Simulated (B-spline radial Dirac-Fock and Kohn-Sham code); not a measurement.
Auger decay of the 3d3/2 hole in Es⁴⁺

System: einsteinium as Es⁴⁺ in the configuration [Rn] 5f9.

Calculated with an atomic code on a B-spline grid, using independent-particle radiative and Coulomb Auger rates from relativistic LDA hole-state orbitals, with Dirac-Fock energies. Kinetic energies are configuration averages from the vacuum level; the two-hole energies are estimated from single-hole states.

```
transition  kinetic energy (eV)  width (meV)  share (%)
   M4-M5O4                20.47          206        4.7
   M4-M5O6                170.6          158        3.6
   M4-N1N4               1597.7          117        2.7
   M4-N2N4               1797.5          106        2.4
   M4-N1N6               2064.3         76.4        1.7
   M4-N3N4               2147.6          195        4.5
   M4-N2N6               2260.9         64.0        1.5
   M4-N2N7               2275.9         38.0        0.9
   M4-N4N4               2454.0          185        4.2
   M4-N4N5               2516.9          357        8.2
   M4-N4N6               2925.2          232        5.3
   M4-N4N7               2938.4          270        6.2
   M4-N5N6               2985.3          282        6.5
   M4-N4O3               3235.5         48.3        1.1
   M4-N4O4               3359.7         64.8        1.5
   M4-N4O5               3373.1         73.8        1.7
   M4-N6N6               3390.2          281        6.4
   M4-N6N7               3406.0          799       18.3
   M4-N5O4               3422.2         49.4        1.1
   M4-N6O4               3828.3         35.6        0.8
   M4-N6O5               3842.1         54.9        1.3
   M4-N6O6               3977.7         38.7        0.9
   M4-N6O7               3979.6         59.6        1.4
   M4-N7O6               3994.3         47.4        1.1
```

The listed channels hold 88 % of the non-radiative rate. Summed by principal shells, of 4.37 eV in all: MNN 71.2 %, MNO 17.3 %, MMO 9.4 %, MOO 1.1 %, MNP 0.7 %, MMP 0.2 %.
